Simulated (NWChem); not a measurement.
System: AlH3OF2; SMILES of its parts O.[F][AlH][F]

```xyz
7

Al    -0.3391    -0.4929     0.0000
H     -0.4971    -2.0658     0.0000
F     -0.6192     0.3787     1.4288
F     -0.6192     0.3787    -1.4288
O      1.5969     0.0468     0.0000
H      1.6380     0.6412     0.7815
H      1.6380     0.6412    -0.7815
```
Atoms are numbered in this order, from 1.

Program: NWChem. Pople sets run with spherical d functions. Geometry: optimised at PBE-D3(BJ)/def2-SVP.

For level TPSS/3-21G:

```
Item                         Result
---------------------------  ------
highest occupied level (eV)   -7.27
orbital gap (eV)               6.90
dipole (D)                     3.84
```

**Question.** What are these values for level TPSS/6-31+G*?

**Answer.** highest occupied level (eV): -7.99
orbital gap (eV): 6.50
dipole (D): 3.68
